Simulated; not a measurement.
Mt38+, configuration [Kr] 4d10 4f14 5s1 5p6 5d(3/2: 4, 5/2: 0) (not the ground configuration). Method: Dirac Kohn-Sham, relativistic LDA (MacDonald-Vosko exchange, VWN5 correlation), spin-unpolarised, spherical densities, finite nucleus; Fermi nuclear charge, rms radius 6.02 fm (estimated from 0.836 A^(1/3) + 0.57 fm); computed with a radial shooting solver on a logarithmic mesh with Libxc functionals.

Radial electron density D(r) = 4 pi r^2 rho(r):

```
   r/bohr * D(r) (the largest magnitude, 217, reaches the edge; | marks zero)
0.0006021 |        *
0.0007777 |           *
 0.001013 |               *
 0.001308 |                   *
 0.001703 |                         *
 0.002218 |                               *
 0.002865 |                                     *
 0.003731 |                                          *
 0.004819 |                                              *
 0.006275 |                                               *
 0.008171 |                                              *
  0.01056 |                                          *
  0.01374 |                                        *
  0.01775 |                                          *
  0.02312 |                                                *
   0.0301 |                                                      *
  0.03889 |                                                    *
  0.05063 |                                              *
  0.06541 |                                              *
  0.08517 |                                                      *
   0.1109 |                                                   *
   0.1433 |                                      *
   0.1865 |                                      *
    0.241 |                                        *
   0.3138 |                          *
   0.4086 |             *
   0.5278 |        *
   0.6872 |   *
   0.8877 |*
    1.156 *
    1.505 *
```

D(r) has 4 maxima, at r = 0.00608, 0.0324, 0.0930, 0.224 bohr, and minima at 0.0141, 0.0571, 0.163 bohr, inside which lie 2.20, 10.63, 30.32 electrons.

Cost: the run behind this took 0.1 s (wall time) on one thread (processor not recorded).
